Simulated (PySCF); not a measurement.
Predicted microwave data (PBE0/pcSseg-1 in PySCF (dipole) on a GFN2-xTB geometry, gas phase) for one isomer of C7H15NSi:

* Rotational constants: A = 1515, B = 1043, C = 678.6 MHz
* Dipole components: |μa| = 0.88 D, |μb| = 0.43 D, |μc| = 0.25 D
* Inertial defect: -73.50 u·Å²
* κ: -0.13

Question: Which candidate fits, each taken in the one conformer that was computed?
A. `[CH2:1]=[CH:2][CH2:3][C@H:4]1[CH2:5][CH2:6][N:7]([SiH3:8])[CH2:9]1` with C1–C2–C3–C4 -117°, C2–C3–C4–C5 -64°, C3–C4–C5–C6 111°, C4–C5–C6–N7 -15°, C5–C6–N7–Si8 -161°, C6–N7–C9–C4 -42°
B. `[CH2:1]=[CH:2][N:3]([SiH3:4])[C@H:5]([CH3:6])[C:7](=[CH2:8])[CH3:9]` with C1–C2–N3–Si4 7°, C2–N3–C5–C6 70°, N3–C5–C7–C8 118°
C. `[CH3:1][Si@@H:2]1[CH2:3][CH2:4][CH2:5][N:6]1[CH:7]1[CH2:8][CH2:9]1` with C5–N6–C7–C8 158°, C1–Si2–C3–C4 -146°, Si2–C3–C4–C5 40°, C3–C4–C5–N6 -36°, C4–C5–N6–C7 -164°
D. `[CH2:1]=[C:2]1[CH2:3][C@@H:4]([CH2:5][CH3:6])[C@H:7]1[NH:8][SiH3:9]` with C3–C4–C5–C6 -78°, C4–C7–N8–Si9 -92°, C1–C2–C3–C4 163°, C2–C3–C4–C5 -106°, C3–C4–C7–N8 -131°, C1–C2–C7–C4 -163°

Answer: D. It is C=C1C[C@@H](CC)[C@H]1N[SiH3], an asymmetric top, point group C1. The candidates at the same level (rigid rotor, commonest isotopes):

```csv
SMILES,A (MHz),B (MHz),C (MHz),μa (D),μb (D),μc (D),Δ (u·Å²),point group,rotor
C=CN([SiH3])[C@H](C)C(=C)C,1805,953.2,912.0,0.92,0.76,0.45,-256.02,C1,near-prolate asymmetric top
C[Si@@H]1CCCN1C1CC1,1926,1201,829.5,0.05,0.17,0.51,-74.02,C1,asymmetric top
C=C1C[C@@H](CC)[C@H]1N[SiH3],1515,1043,678.6,0.88,0.43,0.25,-73.50,C1,asymmetric top
C=CC[C@H]1CCN([SiH3])C1,1715,1238,873.1,0.63,1.04,0.15,-124.00,C1,asymmetric top
```

`C=CC[C@H]1CCN([SiH3])C1` has C 29 % too high; `C=CN([SiH3])[C@H](C)C(=C)C` has C 34 % too high; `C[Si@@H]1CCCN1C1CC1` has A 27 % too high. No structure here is proved a minimum.

Timing: 4 timed runs behind this (PBE0/pcSseg-1 NMR shielding; inputs of 24 atoms) took 64 s to 4.4 min of wall time each, on one thread of various Arm Neoverse and Intel Xeon processors. The hosts were shared with other jobs, which can slow a run.
